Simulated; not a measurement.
Reactions of CH4ClISi, SMILES `[SiH3]C(Cl)I`.

Isolated molecules relaxed with PBE0-D4/def2-TZVP; ΔE leaves out vibrations. CCSD(T)/CBS adds triple-zeta CCSD(T) − MP2 to the extrapolated MP2 energy (def2 sets, frozen cores). This one scheme is used for every species. DFT in def2-TZVPP. B3LYP here is the variant with VWN-RPA as its local correlation; programs differ in this. def2 core potentials past Kr. For Br, Ga, I, In outer-core shells are correlated without core-valence functions, which leaves a few kJ/mol of doubt a bond. Scalar relativity is left out up to krypton. Each species was taken in one conformer, which may not be the lowest.

| reaction | MP2/CBS(def2) (kJ/mol) | B3LYP-D4 (kJ/mol) | r2SCAN-D4 (kJ/mol) | CCSD(T)/CBS(def2) (kJ/mol) |
| --- | --- | --- | --- | --- |
| `[SiH3]C(Cl)I` + H₂O → `OC([SiH3])Cl` + HI | 55 | 22 | 20 | 40 |
| `[SiH3]C(Cl)I` + `O[SiH2][SiH](O)S` → `O[SiH](S)[SiH2][SiH3]` + `OC(Cl)I` | 155 | 128 | 119 | 141 |
| `[SiH3]C(Cl)I` + `ClC1C=C1` → `[SiH3]C1=CC1Cl` + `ClCI` | -24 | -31 | -30 | -26 |
| `[SiH3]C(Cl)I` + `C[O][AlH][NH2]` → `[NH2][AlH][SiH3]` + `COC(Cl)I` | 199 | 175 | 168 | 183 |
| `[SiH3]C(Cl)I` + `C[Si](O)(S)Cl` → `C[Si](O)([SiH3])S` + `ClC(Cl)I` | 208 | 189 | 192 | 198 |
| `[SiH3]C(Cl)I` + `O[SiH]` → `[SiH]O[SiH3]` + `ClCI` | -92 | -102 | -95 | -95 |
| `[SiH3]C(Cl)I` + `CC(=N)Cl` → `C/C(Cl)=N\[SiH3]` + `ClCI` | -33 | -41 | -37 | -32 |
| `[SiH3]C(Cl)I` + H–F → `FC([SiH3])Cl` + HI | 74 | 33 | 29 | 55 |
| `[SiH3]C(Cl)I` + `[OH][Ga]([Br])[Br]` → `[SiH3][O][Ga]([Br])[Br]` + `ClCI` | -98 | -104 | -99 | -100 |
| `[SiH3]C(Cl)I` + `[CH3][In]([OH])[F]` → `[CH3][In]([F])[O][SiH3]` + `ClCI` | -106 | -110 | -108 | -108 |

Largest T1 diagnostic: 0.016, for `O[SiH]`.

Wall times of runs on species here (2 to 13 atoms): PBE0-D4/def2-TZVPP single point (26 runs), 0.15 to 12 s each on 2 to 4 threads; PBE0-D4/def2-TZVP vibrational analysis (21 runs), 0.8 s to 3.9 min each on 2 to 4 threads, plus one NVIDIA H100 GPU for 2 of the runs. They ran on various AMD EPYC and Arm Neoverse processors (where recorded). Some hosts and some GPUs were shared with other jobs. The program was a development build.
